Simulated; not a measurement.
Compare A (`[F][GeH]1[CH2][O]1`) with its isomer B (`F[CH]1[O][GeH2]1`).

Isolated molecules relaxed with PBE0-D4/def2-TZVP; ΔE leaves out vibrations. CCSD(T)/CBS is the MP2 limit (def2-TZVPP, def2-QZVPP) plus CCSD(T) − MP2 in def2-TZVPP, frozen cores. DFT in def2-TZVPP. B3LYP here is the variant with VWN-RPA as its local correlation; programs differ in this. For Ge outer-core shells are correlated without core-valence functions, which leaves a few kJ/mol of doubt a bond. Scalar relativity is left out up to krypton.

**Question.** Which isomer does CCSD(T)/CBS put lower? Give the gap. (An estimate is asked.)

**Answer.** Computed: A, by 107.6 kJ/mol.

**Question.** Give E(B) − E(A) in kJ/mol with HF/def2-TZVPP, B2PLYP, CCSD(T)/def2-TZVPP, CCSD(T)/def2-SVP, BLYP-D4, CCSD/def2-TZVPP, B3LYP-D4. (Estimate.)

**Answer.** Computed: HF/def2-TZVPP 113.8, B2PLYP 105.2, CCSD(T)/def2-TZVPP 106.4, CCSD(T)/def2-SVP 90.0, BLYP-D4 93.2, CCSD/def2-TZVPP 108.9, B3LYP-D4 97.5. None reverses the order clearly.

**Question.** Does the order hold for the free energy at 298.15 K (harmonic terms from PBE0-D4)? (Estimate.)

**Answer.** Computed: Yes: G(B) − G(A) = +101.8 kJ/mol.

Largest T1 diagnostic: 0.015.

At CCSD(T), def2-SVP lies −17.6 kJ/mol from the extrapolated value and def2-TZVPP −1.2 kJ/mol. Leaving LDA and LC-ωPBE aside and taking each functional with its dispersion term where it has one, the values, not all of them listed here, spread over 17.5 kJ/mol, from PBE-D4 to PBE-QIDH. LDA lies −12.5 kJ/mol from PBE without D4.

Wall times of runs on species here (7 atoms): BLYP-D4/def2-TZVPP single point (2 runs), 1.4 to 2 s each; PBE0-D4/def2-TZVPP single point (2 runs), 2.3 to 3.1 s each; MP2/def2-QZVPP single point (2 runs), 14 to 19 s each; PBE0-D4/def2-TZVP vibrational analysis (2 runs), 54 s to 1.8 min each. They ran on 2 to 4 threads of Arm Neoverse V1 (where recorded). Some hosts were shared, so the times are rough. The program was a development build.
